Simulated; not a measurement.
Reactions of `OC(=S)[TeH]`.

Calculated with an electronic-structure code (gas phase, PBE0-D4/def2-TZVP geometries, no zero-point term in ΔE). CBS: MP2 limit from def2 TZ/QZ plus the TZ coupled-cluster correction, frozen cores. This one scheme is used for every species, atoms too. Double bonds are as drawn, so ΔE can hold a change between cis and trans. Open shells (•) are unrestricted, without spin–orbit coupling. Spin–orbit coupling would lower the free atoms: a little for C, O, S; strongly for Te. Elements past krypton have def2 core potentials. Bonds to Ge, Te are less sure, by a few kJ/mol each and by 10 to 20 or more in all where they break to atoms, as the def2 sets lack core-valence functions. Scalar relativity is left out up to krypton. One conformer a species, not always the lowest.

| reaction | CCSD(T)/CBS(def2) (kcal/mol) |
| --- | --- |
| `OC(=S)[TeH]` + `F[SiH3]` → `F[SiH2][TeH]` + `OC=S` | -21.1 |
| `OC(=S)[TeH]` → C• + 2 H• + O• + S• + Te• | 463.9 |
| `OC(=S)[TeH]` + propane → `CCC[TeH]` + `OC=S` | 1.3 |
| `OC(=S)[TeH]` + `[SiH3]O/C=C\S` → `[SiH3]O/C=C\[TeH]` + `OC(=S)S` | -7.9 |
| `OC(=S)[TeH]` + `CNCSC` → `CNC[TeH]` + `CSC(O)=S` | ? |
| `OC(=S)[TeH]` + CH₃OH → `COC(=S)[TeH]` + H₂O | ? |
| `OC(=S)[TeH]` + `CCl` → `ClC[TeH]` + `OC=S` | 4.4 |
| `OC(=S)[TeH]` + `N=C(S)S` → `N=C(S)[TeH]` + `OC(=S)S` | -7.8 |
| `OC(=S)[TeH]` + `C[SiH2]N` → `C[SiH](N)[TeH]` + `OC=S` | ? |
| `OC(=S)[TeH]` + `[OH][GeH3]` → `OC(=S)[O][GeH3]` + H₂Te | -9.6 |

Q: Fill in the missing values. (An estimate is asked.)

A: the program gave: `OC(=S)[TeH]` + `CNCSC` → `CNC[TeH]` + `CSC(O)=S`: -6.9 kcal/mol; `OC(=S)[TeH]` + CH₃OH → `COC(=S)[TeH]` + H₂O: -5.6 kcal/mol; `OC(=S)[TeH]` + `C[SiH2]N` → `C[SiH](N)[TeH]` + `OC=S`: -23.5 kcal/mol.

Largest T1 diagnostic: 0.018, for `OC=S`.

Wall times of runs on species here (3 to 14 atoms): PBE0-D4/def2-TZVP relaxation (24 runs), 0.8 s to 2.9 min each; PBE0-D4/def2-TZVP vibrational analysis (16 runs), 0.8 s to 2.3 min each. They ran on 2 to 4 threads of various AMD EPYC, Arm Neoverse and Intel Xeon processors (where recorded). Some hosts were shared with other jobs. The program was a development build.
